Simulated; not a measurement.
Species: the nitrogen ion N+. Configuration: [He] 2s2 2p2. Calculated with a radial shooting solver on a logarithmic mesh with Libxc functionals: non-relativistic Kohn-Sham, PBE, spin-polarised, spherical densities, point nucleus; open shells are filled with parallel spins first.

Normalised radial functions P(r) = r R(r), r in bohr:

r,1s down,2s up,2p down
0.01833,0.5673,0.1394,0.0035
0.02034,0.6207,0.1525,0.0043
0.02257,0.6781,0.1665,0.0053
0.02504,0.7395,0.1814,0.0064
0.02779,0.8049,0.1974,0.0079
0.03083,0.8744,0.2142,0.0096
0.03421,0.9476,0.2319,0.0116
0.03766,1.0183,0.2488,0.0139
0.04179,1.0979,0.2678,0.0169
0.04637,1.1800,0.2873,0.0205
0.05145,1.2639,0.3069,0.0248
0.05709,1.3486,0.3263,0.0300
0.06335,1.4330,0.3453,0.0362
0.07029,1.5156,0.3632,0.0435
0.07799,1.5947,0.3796,0.0523
0.08654,1.6685,0.3936,0.0626
0.09603,1.7348,0.4047,0.0747
0.1066,1.7913,0.4118,0.0889
0.1182,1.8356,0.4141,0.1054
0.1312,1.8653,0.4105,0.1246
0.1456,1.8780,0.3998,0.1467
0.1615,1.8716,0.3810,0.1719
0.1792,1.8444,0.3529,0.2005
0.1989,1.7952,0.3147,0.2327
0.2207,1.7235,0.2656,0.2685
0.2448,1.6301,0.2049,0.3081
0.2717,1.5164,0.1325,0.3511
0.3015,1.3852,0.0488,0.3974
0.3345,1.2403,-0.0454,0.4465
0.3712,1.0862,-0.1486,0.4976
0.4118,0.9285,-0.2586,0.5499
0.457,0.7727,-0.3725,0.6020
0.5071,0.6242,-0.4868,0.6524
0.5626,0.4881,-0.5976,0.6997
0.6243,0.3683,-0.7001,0.7425
0.6927,0.2675,-0.7893,0.7791
0.7686,0.1861,-0.8603,0.8074
0.8529,0.1235,-0.9091,0.8248
0.9464,0.0778,-0.9326,0.8298
1.042,0.0482,-0.9305,0.8221
1.156,0.0270,-0.9024,0.8003
1.283,0.0141,-0.8494,0.7647
1.423,0.0068,-0.7751,0.7164
1.579,0.0030,-0.6848,0.6574
1.752,0.0012,-0.5846,0.5901
1.944,0.0004,-0.4814,0.5174
2.157,0.0001,-0.3814,0.4423
2.394,0.0000,-0.2902,0.3678
2.656,0.0000,-0.2113,0.2965
2.947,0.0000,-0.1467,0.2308
3.27,0.0000,-0.0966,0.1727
3.629,0.0000,-0.0599,0.1238
4.026,0.0000,-0.0348,0.0845
4.468,0.0000,-0.0188,0.0547
4.957,0.0000,-0.0094,0.0335

1s down: eigenvalue -400.17 eV, 0 radial nodes, <r> = 0.230 bohr, 90 % of the charge inside 0.411 bohr. 2s up: eigenvalue -33.797 eV, 1 radial node at r = 0.319 bohr, <r> = 1.23 bohr, 90 % of the charge inside 1.94 bohr. 2p down (empty): eigenvalue -18.390 eV, 0 radial nodes, <r> = 1.32 bohr, 90 % of the charge inside 2.25 bohr.

The calculation behind this needed 0.06 s of wall time on one thread (processor not recorded).
